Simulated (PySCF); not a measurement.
# EPR parameters of C3H7Si

Species: C₃H₇Si (doublet state).
Structure used (GFN2-xTB), in Å, numbered top down from 1:
```xyz
11
C3H7Si angstrom
Si     1.8388    0.4150    0.1350
C      0.0189    0.3014    0.5761
C     -1.0089    0.2127   -0.5241
C     -0.7369   -0.9745    0.3375
H      2.2004   -0.4541   -0.9783
H      2.2956    1.7893   -0.0292
H     -0.2944    0.8666    1.4475
H     -1.9446    0.7379   -0.3964
H     -0.6665    0.1900   -1.5484
H     -0.2084   -1.8094   -0.1001
H     -1.4885   -1.2723    1.0544
```

The hyperfine couplings belong to this conformer and change with its torsions.

Identity: `[SiH2]C1CC1` [radical].

The calculation used UKS B3LYP, pcH-1 on C H Si, non-relativistic, mean-field spin-orbit, GIAO (PySCF). One conformer (not necessarily the lowest) at the GFN2-xTB geometry, without solvent, vibrations or thermal averaging. The geometry wasn't refined by DFT: couplings that depend on bond lengths, twists or pyramidal angles can differ widely from those at the functional's own minimum, by a factor of two or more for some ions and for spin on atoms past the first row. No stability test was run, so a lower SCF solution isn't excluded.

| Item | Value |
| --- | --- |
| g1, g2, g3 | 2.00212, 2.00389, 2.00427 |
| g_iso | 2.00343 |
| Form of g | rhombic: the two nearest values differ by 18 % of g3 − g1 |
| ⟨S²⟩ | 0.7516 (exact 0.7500) |
| α and β electrons | 20, 19 |
| HOMO–LUMO gap, α and β orbitals | 6.19, 5.80 eV |
| Basis functions | 180 |

Isotropic coupling and dipolar principal values T1 to T3, in G; ρ(0) is the spin density at the nucleus (MHz turned into gauss with g_iso; 10 G = 1 mT):

```tsv
atom	isotope	a_iso	of which spin–orbit	T1	T2	T3	Mulliken spin population	ρ(0) (bohr⁻³)
Si1	29Si	-145.9	0.4	-62.3	31.1	31.2	0.98	0.4615
C2	13C	6.9	0.0	-1.3	-1.0	2.3	-0.02	0.0172
C3	13C	13.1	0.0	-1.8	-1.7	3.5	0.04	0.0326
C4	13C	0.5	0.0	-0.4	-0.2	0.6	0.00	0.0013
H5	1H	8.3	0.0	-3.7	0.5	3.2	-0.01	0.0052
H6	1H	12.0	0.0	-3.7	0.6	3.1	0.00	0.0075
H7	1H	0.1	0.0	-1.3	-0.7	2.0	0.00	0.0001
H8	1H	3.6	0.0	-1.0	-0.3	1.4	0.01	0.0022
H9	1H	-0.1	0.0	-1.4	-0.2	1.6	0.00	-0.0001
H10	1H	0.8	0.0	-0.8	-0.5	1.3	0.00	0.0005
H11	1H	-0.1	0.0	-0.5	-0.3	0.8	0.00	0.0000
```

The largest Mulliken spin population is on Si1 (+0.98). The angles at Si1 add up to 338.9°, so it is pyramidal.

Under fast tumbling the dipolar parts average out, and these isotropic splittings remain: 2 × 1H (H5/H6, I = 1/2, 3 lines) with 1.02 mT, 2 × 1H (H8/H11, I = 1/2, 3 lines) with 0.17 mT and 2 × 1H (H9/H10, I = 1/2, 3 lines) with 0.03 mT.

Means are taken over nuclei equivalent by connectivity, which assumes that they swap fast. The 1H value of +28.5 MHz is a mean of couplings from 23.3 to 33.6 MHz in this one geometry, not an average over conformers. The 1H value of +4.9 MHz is a mean of couplings from -0.2 to 10.0 MHz in this one geometry, not an average over conformers.

The 13C coupling of C2 (19.4 MHz) shows only in satellite lines or after enrichment, since that isotope makes up about 1.07 % of natural carbon.

The 29Si coupling of Si1 (-409.1 MHz) shows only in satellite lines or after enrichment, since that isotope makes up about 4.7 % of natural silicon.

The run took 23 s wall (with the writing of density and orbital grids) on Arm Neoverse V1, one thread, shared host with 64 logical CPUs at a one-minute load of 15, and the process peaked at 0.56 GiB of memory.
